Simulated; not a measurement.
# Counterpoise correction, worked out

The pair of N$_{2}$ (SMILES N#N, atoms 1–2) and C$_{6}$H$_{6}$ (SMILES c1ccccc1, atoms 3–14), both closed shells, in one local arrangement (a lower one may exist), relaxed at PBE0-D4/def2-TZVP:

```
14
angstrom
N -0.8344 -0.0984 -2.8597
N 0.2466 -0.1837 -2.9659
C -1.3015 0.3160 0.6100
C -0.3796 1.3430 0.4675
C 0.9708 1.0506 0.3427
C 1.3995 -0.2690 0.3611
C 0.4779 -1.2959 0.5066
C -0.8726 -1.0035 0.6306
H -2.3571 0.5442 0.7039
H -0.7149 2.3739 0.4515
H 1.6911 1.8527 0.2287
H 2.4544 -0.4975 0.2605
H 0.8131 -2.3268 0.5209
H -1.5933 -1.8058 0.7416
```

Computed with an electronic-structure code (basis: def2-TZVPPD); correlated methods freeze the cores.

CCSD(T) total energies in eV:

| system | geometry | basis functions | energy |
| --- | --- | --- | --- |
| pair | pair | all | -9284.39136 |
| N$_{2}$ | as in the pair | all (partner as ghosts) | -2976.35768 |
| C$_{6}$H$_{6}$ | as in the pair | all (partner as ghosts) | -6307.97841 |
| N$_{2}$ | as in the pair | its own | -2976.34380 |
| C$_{6}$H$_{6}$ | as in the pair | its own | -6307.96343 |
| N$_{2}$ | free (PBE0-D4 minimum) | its own | -2976.34380 |
| C$_{6}$H$_{6}$ | free (PBE0-D4 minimum) | its own | -6307.96348 |

Work out the interaction energy with and without the counterpoise correction, the superposition error, and the binding energy from the relaxed fragments.

Without correction: -9284.39136 − (-2976.34380) − (-6307.96343) = -0.08413 eV.
With correction (each fragment in the whole basis): -9284.39136 − (-2976.35768) − (-6307.97841) = -0.05527 eV = -1.27 kcal/mol.
The superposition error is the difference, 0.02886 eV, 34 % of the uncorrected value: each fragment borrows its partner's functions.
Deformation from the free shapes: 0.00000 eV for N$_{2}$ and 0.00005 eV for C$_{6}$H$_{6}$.
Binding energy from relaxed fragments: -0.05527 + 0.00000 + 0.00005 = -0.05522 eV = -1.27 kcal/mol (electronic, without zero-point energy; negative means bound). For comparison, the corrected interaction energy by CCSD(T) at an estimated basis limit (MP2 extrapolated from triple and quadruple zeta, plus CCSD(T) − MP2 in triple zeta) is -0.064 eV; triple zeta with the correction binds less.

No T1 diagnostic of these runs exceeds 0.014. The restricted Hartree–Fock reference is unstable towards an unrestricted one at one or more of these structures.

For scale, one of the runs: CCSD(T)/def2-TZVPPD, 398 basis functions, launched by `dft run in.yaml --threads 2 --pin off --events-out ev --progress --plain --max-ram 22528MiB --backend cuda --devices 0, --max-vram 18GiB`. Time: 11 s of wall clock on 2 CPU threads of an AMD EPYC 7R13 and a share of one NVIDIA H100; the host was shared. Peak host memory: 0.99 GiB.
